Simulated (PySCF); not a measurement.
A GIAO shielding run with PySCF (density fitting, non-relativistic, gas phase) on `InChI=1S/C5H14OSi2/c1-6-4-7-8-5-2-3-5/h5H,2-4,7-8H2,1H3`:

```
$ OMP_NUM_THREADS=1 python probes_run.py task.json out

{"job": {"kind": "nmr", "xc": "PBE0", "basis": "pcSseg-1"}, "charge": 0, "multiplicity": 1}
C      2.425997     0.999273     1.140821
O      1.771283    -0.000172     0.408888
C      1.805176     0.205516    -0.992071
Si     0.868397    -1.298857    -1.707814
Si    -0.974630    -1.640617    -0.350217
C     -1.987699    -0.049012    -0.229982
C     -2.823820     0.244275     0.983697
C     -1.573058     1.020203     0.740492
H      2.331714     0.738731     2.193859
H      1.970461     1.982745     0.964782
H      3.489056     1.055594     0.873443
H      2.844759     0.274151    -1.339025
H      1.322358     1.160792    -1.242456
H      1.819064    -2.418380    -1.736643
H      0.606183    -0.980024    -3.122029
H     -0.646115    -2.059068     1.019115
H     -1.876478    -2.676245    -0.889183
H     -2.397642     0.317154    -1.165758
H     -3.773809     0.740808     0.846826
H     -2.829630    -0.476797     1.787211
H     -0.722983     0.824405     1.376316
H     -1.658996     2.054911     0.438878
```

Hardware: 1 thread of an Arm Neoverse N1, shared host. The job also computes population analyses, field gradients, ring-centre shieldings.

Task: How large is the calculation?

Result: 80 electrons, 220 basis functions and 1186 auxiliary functions.

Task: How long does it take, and how much memory does it need?

Result: 110 s of wall time, with 14 SCF cycles and 4 response iterations; peak memory 0.96 GiB. Times on a shared host scatter by some tens of per cent.
